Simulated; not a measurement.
Consider the formal exchange of groups at the Al–Si bond: `C=C(F)[SiH2][AlH2]` + `C#CF` → `FC#[C][AlH2]` + `C=C(F)[SiH3]`.

Program: an electronic-structure code. Geometries: PBE0-D4/def2-TZVP. ΔE: electronic, gas phase. CCSD(T)/CBS is the MP2 limit (def2-TZVPP, def2-QZVPP) plus CCSD(T) − MP2 in def2-TZVPP, frozen cores. This one scheme is used for every species. Functionals use def2-TZVPP. B3LYP here is the variant with VWN-RPA as its local correlation; programs differ in this. One conformer a species, not always the lowest.

```
             level  ΔE (kJ/mol)  difference from CCSD(T)/CBS
            PBE-D4        -58.5                         13.7
           PBE0-D4        -61.0                         11.2
          B3LYP-D4        -72.5                         -0.3
           ωB97M-V        -76.4                         -4.2
            B2PLYP        -79.6                         -7.4
               PBE        -61.2                         11.0
            r2SCAN        -75.6                         -3.4
              PBE0        -63.5                          8.7
             B3LYP        -76.7                         -4.5
     HF/def2-TZVPP        -87.6                        -15.4
SCS-MP2/def2-TZVPP        -84.3                        -12.1
   CCSD/def2-TZVPP        -74.3                         -2.1
CCSD(T)/def2-TZVPP        -73.8                         -1.6
SCS-MP2/def2-QZVPP        -83.4                        -11.2
      HF/CBS(def2)        -88.0                        -15.8
     MP2/CBS(def2)        -81.3                         -9.1
       CCSD(T)/CBS        -72.2                            0
```

Largest T1 diagnostic among the species: 0.013.

In def2-TZVPP, CCSD(T) changes the Hartree–Fock value by +13.8 kJ/mol (the triples alone add +0.5 kJ/mol) and MP2 changes it by +4.7 kJ/mol. The D4 term adds +4.2 kJ/mol with B3LYP and +2.5 kJ/mol with PBE0; it sums over pairs of atoms, weighted by their polarisabilities, and B3LYP, whose exchange is more repulsive, gets the larger term.

CCSD(T)/CBS has its own doubt, a few kJ/mol and more with outer-core shells, so smaller differences from it don't rank the levels.

Wall-clock times of runs on species here (4 to 11 atoms): PBE-D4/def2-TZVPP single point (4 runs), 1.2 to 2.7 s each on 2 to 4 threads; B3LYP-D4/def2-TZVPP single point (4 runs), 1.8 to 4.8 s each on 2 to 4 threads; wB97M-V/def2-TZVPP single point (4 runs), 6 to 12 s each on 2 to 4 threads; MP2/def2-QZVPP single point (3 runs), 8 to 22 s each on 2 to 4 threads; PBE0-D4/def2-TZVP relaxation (4 runs), 7 s to 2.4 min each on 2 to 4 threads; PBE0-D4/def2-TZVP vibrational analysis (3 runs), 20 to 94 s each on 2 threads. They ran on various AMD EPYC and Arm Neoverse processors. The hosts were shared with other jobs. The program was a development build.
